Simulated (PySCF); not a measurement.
# How methods differ on the excitation energy of Po²⁺

Po²⁺ [Xe] 4f14 5d10 6s2 6p2 (3P) → Po²⁺ [Xe] 4f14 5d10 6s2 6p1 6d1 (high-spin determinant), as a difference of total energies. All numbers are calculated (PySCF 2.14, a scalar-relativistic core potential, in aug-cc-pVQZ-PP with one added diffuse shell each of s, p, d, f, g type with ECP60MDF (8s8p6d4f3g, 117 functions)). Correlated levels: valence: 5s2 5p6 5d10 frozen. The calculations carry no spin-orbit coupling.

```
           method  excitation energy (eV)
              UHF                  12.662
              PBE                  11.751
             PBE0                  12.091
           B2PLYP                  12.171
          wB97M-V                  12.315
        CAM-B3LYP                  12.310
    MP2 (valence)                  12.425
SCS-MP2 (valence)                  12.447
```

**Question.** Estimate what r2SCAN gives.

**Answer.** 12.224 eV, closest to B2PLYP among the rows shown.

**Question.** Estimate what LDA gives.

**Answer.** 11.973 eV, closest to PBE0 among the rows shown.

Spin-orbit coupling is strong in these open shells (close to jj coupling). The scalar numbers leave it out and a first-order estimate fails, so it can dominate the gap to the real levels.

The promoted electron is Rydberg-like, and one or two diffuse shells describe it only roughly, which tends to raise the upper state.

One determinant can mix LS terms or lose the atom's symmetry, so its energy needn't be that of a pure term.
